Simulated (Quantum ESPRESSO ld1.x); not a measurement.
ld1.x (Quantum ESPRESSO 7.5) input

```
 &input
    zed=92.0,
    iswitch=1,
    rel=1,
    lsd=1,
    dft='PW',
    config='[Rn] 5f3 6d1 7s1.5 7p0.5',
    verbosity='high',
    prefix='ld1',
    max_out_wfc=37,
    file_charge='ld1.rho',
 /
```

Command: `OMP_NUM_THREADS=1 ld1.x < ld1.in > ld1.out`

Standard output:

```
     Program LD1 v.7.5 starts

     --------------------------- All-electron run ----------------------------

     scalar relativistic calculation

     atomic number is 92.00
     dft =PW   lsd =1 sic =0 latt =0  beta=0.20 tr2=1.0E-14
     Exchange-correlation= PW
                           (   1   4   0   0   0   0   0)
     mesh =2141 r(mesh) =  99.30654 a.u. xmin = -8.00 dx = 0.00800
     1 Ry =  13.60569312 eV, c = 137.03599908

     n l     nl                  e(Ry)          e(Ha)          e(eV)
     1 0     1S 1( 1.00)   -8527.686829891   -4263.843414946-116025.0900565
     2 0     2S 1( 1.00)   -1594.575285938    -797.287642969 -21695.3020020
     2 1     2P 1( 3.00)   -1324.367390849    -662.183695425 -18018.9363020
     3 0     3S 1( 1.00)    -402.607404542    -201.303702271  -5477.7527952
     3 1     3P 1( 3.00)    -327.650738156    -163.825369078  -4457.9153949
     4 0     4S 1( 1.00)    -102.561231945     -51.280615972  -1395.4166482
     4 1     4P 1( 3.00)     -78.085418816     -39.042709408  -1062.4062458
     3 2     3D 1( 5.00)    -262.756693591    -131.378346796  -3574.9869390
     5 0     5S 1( 1.00)     -22.877903081     -11.438951540   -311.2697286
     5 1     5P 1( 3.00)     -15.300925650      -7.650462825   -208.1796989
     4 2     4D 1( 5.00)     -53.519090542     -26.759545271   -728.1643221
     6 0     6S 1( 1.00)      -3.630547117      -1.815273559    -49.3961099
     5 2     5D 1( 5.00)      -7.361370477      -3.680685239   -100.1565477
     4 3     4F 1( 7.00)     -27.462505356     -13.731252678   -373.6464203
     6 1     6P 1( 3.00)      -1.808423919      -0.904211960    -24.6048609
     5 3     5F 1( 3.00)      -0.349039070      -0.174519535     -4.7489185
     6 2     6D 1( 1.00)      -0.250959592      -0.125479796     -3.4144792
     7 0     7S 1( 1.00)      -0.380714684      -0.190357342     -5.1798872
     7 1     7P 1( 0.50)      -0.129678451      -0.064839225     -1.7643652
     1 0     1S 2( 1.00)   -8527.686547730   -4263.843273865-116025.0862175
     2 0     2S 2( 1.00)   -1594.573355747    -797.286677874 -21695.2757404
     2 1     2P 2( 3.00)   -1324.365677815    -662.182838907 -18018.9129950
     3 0     3S 2( 1.00)    -402.588694732    -201.294347366  -5477.4982353
     3 1     3P 2( 3.00)    -327.631461950    -163.815730975  -4457.6531287
     4 0     4S 2( 1.00)    -102.546392105     -51.273196053  -1395.2147419
     4 1     4P 2( 3.00)     -78.071651113     -39.035825556  -1062.2189266
     3 2     3D 2( 5.00)    -262.740924484    -131.370462242  -3574.7723894
     5 0     5S 2( 1.00)     -22.810543429     -11.405271715   -310.3532539
     5 1     5P 2( 3.00)     -15.214521412      -7.607260706   -207.0041093
     4 2     4D 2( 5.00)     -53.504045207     -26.752022603   -727.9596199
     6 0     6S 2( 1.00)      -3.503945555      -1.751972778    -47.6736079
     5 2     5D 2( 5.00)      -7.253978308      -3.626989154    -98.6954028
     4 3     4F 2( 7.00)     -27.441749351     -13.720874676   -373.3640204
     6 1     6P 2( 3.00)      -1.694118920      -0.847059460    -23.0496621
     5 3     5F 2( 0.00)      -0.227418281      -0.113709141     -3.0941833
     6 2     6D 2( 0.00)      -0.167152283      -0.083576142     -2.2742227
     7 0     7S 2( 0.50)      -0.310140004      -0.155070002     -4.2196697
     7 1     7P 2( 0.00)      -0.088698062      -0.044349031     -1.2067986

     final scf error:  5.7E-15 reached in  28 iterations

     Etot =  -55930.212495 Ry,  -27965.106247 Ha, -760969.307507 eV
     Total magnetization:    5.00 Bohr mag.

     Ekin =   65848.496480 Ry,   32924.248240 Ha,  895914.435717 eV
     Encl = -141681.233095 Ry,  -70840.616547 Ha,-1927671.378776 eV
     Eh   =   20818.645232 Ry,   10409.322616 Ha,  283252.098266 eV
     Exc  =    -916.121112 Ry,    -458.060556 Ha,  -12464.462714 eV

     normalization and overlap integrals

     s(1S/1S) =  1.000000  <r> =   0.0136  <r2> =    0.0003  r(max) =   0.0081
     s(1S/2S) = -0.054185
     s(1S/3S) = -0.023680
     s(1S/4S) = -0.012034
     s(1S/5S) = -0.006047
     s(1S/6S) = -0.002716
     s(1S/7S) = -0.000915
     s(2S/2S) =  1.000000  <r> =   0.0573  <r2> =    0.0039  r(max) =   0.0481
     s(2S/3S) = -0.015602
     s(2S/4S) = -0.007536
     s(2S/5S) = -0.003742
     s(2S/6S) = -0.001676
     s(2S/7S) = -0.000565
     s(2P/2P) =  1.000000  <r> =   0.0534  <r2> =    0.0035  r(max) =   0.0413
     s(2P/3P) = -0.011749
     s(2P/4P) = -0.005410
     s(2P/5P) = -0.002569
     s(2P/6P) = -0.001028
     s(2P/7P) = -0.000282
     s(3S/3S) =  1.000000  <r> =   0.1479  <r2> =    0.0250  r(max) =   0.1362
     s(3S/4S) = -0.005599
     s(3S/5S) = -0.002670
     s(3S/6S) = -0.001186
     s(3S/7S) = -0.000399
     s(3P/3P) =  1.000000  <r> =   0.1522  <r2> =    0.0269  r(max) =   0.1395
     s(3P/4P) = -0.004593
     s(3P/5P) = -0.002095
     s(3P/6P) = -0.000832
     s(3P/7P) = -0.000228
     s(4S/4S) =  1.000000  <r> =   0.3203  <r2> =    0.1157  r(max) =   0.3055
     s(4S/5S) = -0.001953
     s(4S/6S) = -0.000845
     s(4S/7S) = -0.000283
     s(4P/4P) =  1.000000  <r> =   0.3452  <r2> =    0.1353  r(max) =   0.3257
     s(4P/5P) = -0.001567
     s(4P/6P) = -0.000607
     s(4P/7P) = -0.000166
     s(3D/3D) =  1.000000  <r> =   0.1384  <r2> =    0.0224  r(max) =   0.1142
     s(3D/4D) = -0.003378
     s(3D/5D) = -0.001360
     s(3D/6D) = -0.000345
     s(5S/5S) =  1.000000  <r> =   0.6668  <r2> =    0.4969  r(max) =   0.6327
     s(5S/6S) = -0.000559
     s(5S/7S) = -0.000185
     s(5P/5P) =  1.000000  <r> =   0.7517  <r2> =    0.6341  r(max) =   0.7020
     s(5P/6P) = -0.000393
     s(5P/7P) = -0.000107
     s(4D/4D) =  1.000000  <r> =   0.3582  <r2> =    0.1476  r(max) =   0.3283
     s(4D/5D) = -0.001135
     s(4D/6D) = -0.000283
     s(6S/6S) =  1.000000  <r> =   1.4679  <r2> =    2.4067  r(max) =   1.3421
     s(6S/7S) = -0.000103
     s(5D/5D) =  1.000000  <r> =   0.8843  <r2> =    0.8882  r(max) =   0.7979
     s(5D/6D) = -0.000176
     s(4F/4F) =  1.000000  <r> =   0.3547  <r2> =    0.1474  r(max) =   0.2843
     s(4F/5F) = -0.000532
     s(6P/6P) =  1.000000  <r> =   1.8159  <r2> =    3.7136  r(max) =   1.6132
     s(6P/7P) = -0.000054
     s(5F/5F) =  1.000000  <r> =   1.4847  <r2> =    2.7773  r(max) =   1.0642
     s(6D/6D) =  1.000000  <r> =   3.1385  <r2> =   11.6923  r(max) =   2.3874
     s(7S/7S) =  1.000000  <r> =   3.9325  <r2> =   17.4375  r(max) =   3.3947
     s(7P/7P) =  1.000000  <r> =   5.6973  <r2> =   36.9721  r(max) =   4.7885
     s(1S/1S) =  1.000000  <r> =   0.0136  <r2> =    0.0003  r(max) =   0.0081
     s(1S/2S) = -0.054186
     s(1S/3S) = -0.023680
     s(1S/4S) = -0.012033
     s(1S/5S) = -0.006056
     s(1S/6S) = -0.002707
     s(1S/7S) = -0.000873
     s(2S/2S) =  1.000000  <r> =   0.0573  <r2> =    0.0039  r(max) =   0.0481
     s(2S/3S) = -0.015602
     s(2S/4S) = -0.007536
     s(2S/5S) = -0.003748
     s(2S/6S) = -0.001671
     s(2S/7S) = -0.000538
     s(2P/2P) =  1.000000  <r> =   0.0534  <r2> =    0.0035  r(max) =   0.0413
     s(2P/3P) = -0.011750
     s(2P/4P) = -0.005410
     s(2P/5P) = -0.002574
     s(2P/6P) = -0.001020
     s(2P/7P) = -0.000245
     s(3S/3S) =  1.000000  <r> =   0.1479  <r2> =    0.0250  r(max) =   0.1362
     s(3S/4S) = -0.005599
     s(3S/5S) = -0.002674
     s(3S/6S) = -0.001182
     s(3S/7S) = -0.000380
     s(3P/3P) =  1.000000  <r> =   0.1522  <r2> =    0.0269  r(max) =   0.1395
     s(3P/4P) = -0.004593
     s(3P/5P) = -0.002099
     s(3P/6P) = -0.000826
     s(3P/7P) = -0.000198
     s(4S/4S) =  1.000000  <r> =   0.3203  <r2> =    0.1157  r(max) =   0.3055
     s(4S/5S) = -0.001956
     s(4S/6S) = -0.000842
     s(4S/7S) = -0.000270
     s(4P/4P) =  1.000000  <r> =   0.3452  <r2> =    0.1353  r(max) =   0.3257
     s(4P/5P) = -0.001570
     s(4P/6P) = -0.000603
     s(4P/7P) = -0.000144
     s(3D/3D) =  1.000000  <r> =   0.1384  <r2> =    0.0224  r(max) =   0.1142
     s(3D/4D) = -0.003378
     s(3D/5D) = -0.001364
     s(3D/6D) = -0.000327
     s(5S/5S) =  1.000000  <r> =   0.6661  <r2> =    0.4958  r(max) =   0.6327
     s(5S/6S) = -0.000558
     s(5S/7S) = -0.000176
     s(5P/5P) =  1.000000  <r> =   0.7506  <r2> =    0.6322  r(max) =   0.7020
     s(5P/6P) = -0.000392
     s(5P/7P) = -0.000093
     s(4D/4D) =  1.000000  <r> =   0.3582  <r2> =    0.1476  r(max) =   0.3283
     s(4D/5D) = -0.001139
     s(4D/6D) = -0.000268
     s(6S/6S) =  1.000000  <r> =   1.4706  <r2> =    2.4161  r(max) =   1.3421
     s(6S/7S) = -0.000098
     s(5D/5D) =  1.000000  <r> =   0.8825  <r2> =    0.8848  r(max) =   0.7979
     s(5D/6D) = -0.000167
     s(4F/4F) =  1.000000  <r> =   0.3546  <r2> =    0.1473  r(max) =   0.2843
     s(4F/5F) = -0.000530
     s(6P/6P) =  1.000000  <r> =   1.8236  <r2> =    3.7471  r(max) =   1.6132
     s(6P/7P) = -0.000046
     s(5F/5F) =  1.000000  <r> =   1.5084  <r2> =    2.9097  r(max) =   1.0642
     s(6D/6D) =  1.000000  <r> =   3.3310  <r2> =   13.4439  r(max) =   2.4259
     s(7S/7S) =  1.000000  <r> =   4.0908  <r2> =   18.9870  r(max) =   3.4771
     s(7P/7P) =  1.000000  <r> =   6.2810  <r2> =   45.3948  r(max) =   5.1460

     ------------------------ End of All-electron run ------------------------
```

Run on one thread of a shared host, so times are rough (Intel(R) Xeon(R) Processor @ 2.60GHz): 0.92 s of CPU time, 0.95 s wall, 28 iterations on 2141 mesh points.
